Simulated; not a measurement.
Neutral californium, configuration [Rn] 5f10 7s2. Method: scalar-relativistic Kohn-Sham, Slater X-alpha with alpha = 0.732, spin-polarised, spherical densities, point nucleus; open shells are filled with parallel spins first (spin-orbit coupling, left out, can overturn this in heavy ions); computed with a radial shooting solver on a logarithmic mesh with Libxc functionals.

Normalised radial functions P(r) = r R(r), r in bohr:

```
   r/bohr * 6p up, o 7s up (the largest magnitude, 0.885, reaches the edge; | marks zero, & curves that meet)
 0.002559                             *o
 0.003552                             |&
 0.004892                             |&
 0.006736                             |o*
 0.009352                             |o*
  0.01288                             o  *
  0.01774                            o|    *
  0.02442                           o |    *
   0.0339                           o |    *
  0.04669                            o| *
   0.0643                          *  |o
  0.08926                      *      |  o
   0.1229                       *     | o
   0.1693                           o |  *
   0.2331                         o   |         *
   0.3236                             o   *
   0.4457                  *          |    o
   0.6137                *            | o
    0.852                       o     |     *
    1.173                      o      |                       *
    1.616                             |o                         *
    2.225                             |           o    *
    3.089                             |      *          o
    4.254                             | *            o
    5.858                             *        o
    8.132                             *  o
     11.2                             *o
```

6p up: eigenvalue -24.772 eV, 4 radial nodes at r = 0.0546, 0.155, 0.353, 0.787 bohr, <r> = 1.64 bohr, 90 % of the charge inside 2.39 bohr. 7s up: eigenvalue -3.739 eV, 6 radial nodes at r = 0.0136, 0.0569, 0.147, 0.319, 0.669, 1.55 bohr, <r> = 3.86 bohr, 90 % of the charge inside 5.75 bohr.

Cost: the run behind this needed 0.36 s of wall time on one thread (processor not recorded).
